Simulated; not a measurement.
`C[CH](C)[AlH][Cl]` + `CC(C)[O][Cd][OH]` → `CC(C)[O][Cd][O]C(C)C` + `[AlH2][Cl]`  (substitution at a C–Al bond)

Gas-phase electronic energies from the program, PBE0-D4/def2-TZVP geometries. CBS: MP2 limit from def2 TZ/QZ plus the TZ coupled-cluster correction, frozen cores. This one scheme is used for every species. DFT in def2-TZVPP. Elements past krypton have def2 core potentials. For Cd outer-core shells are correlated without core-valence functions, which leaves a few kJ/mol of doubt a bond. One conformer a species, not always the lowest.

`C[CH](C)[AlH][Cl]`:

Cartesian coordinates in Å:
```
C -1.425 0.242 -0.216
C -0.075 -0.356 0.171
C 0.731 -0.780 -1.058
Al 0.988 0.768 1.372
Cl 0.018 2.220 2.551
H -2.019 0.521 0.657
H -1.303 1.144 -0.823
H -2.015 -0.467 -0.809
H -0.269 -1.264 0.766
H 1.691 -1.233 -0.794
H 0.943 0.072 -1.712
H 0.179 -1.511 -1.660
H 2.555 0.646 1.553
```

`CC(C)[O][Cd][OH]`:

```xyz
14

C    -0.379   -1.165   -1.703
C    -0.200    0.001   -0.747
C     1.233    0.089   -0.250
O    -1.121   -0.171    0.299
Cd   -1.008    0.869    1.960
O    -1.106    1.911    3.617
H    -0.133   -2.104   -1.198
H    -1.416   -1.219   -2.037
H     0.265   -1.059   -2.580
H    -0.426    0.930   -1.298
H     1.943    0.190   -1.075
H     1.370    0.962    0.401
H     1.490   -0.811    0.317
H    -0.512    1.578    4.293
```

`CC(C)[O][Cd][O]C(C)C`:

Cartesian coordinates in Å:
```
C 0.060 0.315 -2.725
C -1.424 0.449 -2.427
C -1.798 1.888 -2.113
O -1.834 -0.429 -1.417
Cd -1.080 -0.247 0.395
O -0.550 -0.115 2.289
C 0.693 -0.616 2.694
C 0.796 -2.116 2.481
C 1.844 0.119 2.027
H 0.360 0.922 -3.583
H 0.651 0.651 -1.861
H 0.314 -0.727 -2.929
H -1.978 0.145 -3.328
H -1.571 2.559 -2.946
H -2.863 1.962 -1.886
H -1.235 2.245 -1.240
H 0.752 -0.423 3.777
H 0.782 -2.349 1.407
H 1.724 -2.523 2.892
H -0.046 -2.625 2.952
H 1.743 1.196 2.175
H 2.813 -0.198 2.421
H 1.846 -0.082 0.947
```

`[AlH2][Cl]`:

```xyz
4

Al   -0.108    0.118   -0.014
Cl    1.305   -1.421    0.168
H    -0.149    0.911   -1.374
H    -1.048    0.393    1.220
```

```
             level  ΔE (kJ/mol)  difference from CCSD(T)/CBS
         revPBE-D4         40.1                         -7.2
        r2SCAN0-D4         42.3                         -5.0
          BHLYP-D4         39.1                         -8.2
      CAM-B3LYP-D4         39.1                         -8.2
           ωB97X-V         39.0                         -8.3
            B2PLYP         45.1                         -2.2
            r2SCAN         40.9                         -6.4
         CAM-B3LYP         42.3                         -5.0
           LC-ωPBE         49.6                          2.3
       HF/def2-SVP         21.1                        -26.2
      MP2/def2-SVP         22.1                        -25.2
     CCSD/def2-SVP         17.1                        -30.2
     HF/def2-TZVPP         35.8                        -11.5
     HF/def2-QZVPP         37.4                         -9.9
    MP2/def2-QZVPP         52.8                          5.5
SCS-MP2/def2-QZVPP         49.0                          1.7
       CCSD(T)/CBS         47.3                            0
```

Largest T1 diagnostic among the species: 0.016.

At CCSD(T), def2-SVP lies −33.1 kJ/mol from the extrapolated value and def2-TZVPP −7.5 kJ/mol. In def2-TZVPP, CCSD(T) changes the Hartree–Fock value by +3.9 kJ/mol (the triples alone add −1.9 kJ/mol) and MP2 changes it by +12.1 kJ/mol.

CCSD(T)/CBS has its own doubt, a few kJ/mol and more with outer-core shells, so smaller differences from it don't rank the levels.

Wall times of runs on species here (4 to 23 atoms): revPBE-D4/def2-TZVPP single point (4 runs), 0.4 to 2.8 s each on 2 to 4 threads, plus one NVIDIA H100 GPU for 2 of the runs; PBE0-D4/def2-TZVPP single point (4 runs), 0.5 to 3.6 s each on 2 to 4 threads, plus one NVIDIA H100 GPU for 2 of the runs; BHLYP-D4/def2-TZVPP single point (4 runs), 0.55 to 3.9 s each on 2 to 4 threads, plus one NVIDIA H100 GPU for 2 of the runs; CAM-B3LYP-D4/def2-TZVPP single point (4 runs), 0.65 to 4.8 s each on 2 to 4 threads, plus one NVIDIA H100 GPU for 2 of the runs; MP2/def2-QZVPP single point (3 runs), 6 to 26 s each on 2 to 4 threads, plus one NVIDIA H100 GPU for 2 of the runs; PBE0-D4/def2-TZVP vibrational analysis (3 runs), 2.9 s to 3.1 min each on 2 to 4 threads, plus one NVIDIA H100 GPU for one of the runs. They ran on AMD EPYC 7R13 or Arm Neoverse V1 (where recorded). Some hosts and some GPUs were shared, so the times are rough. The program was a development build.
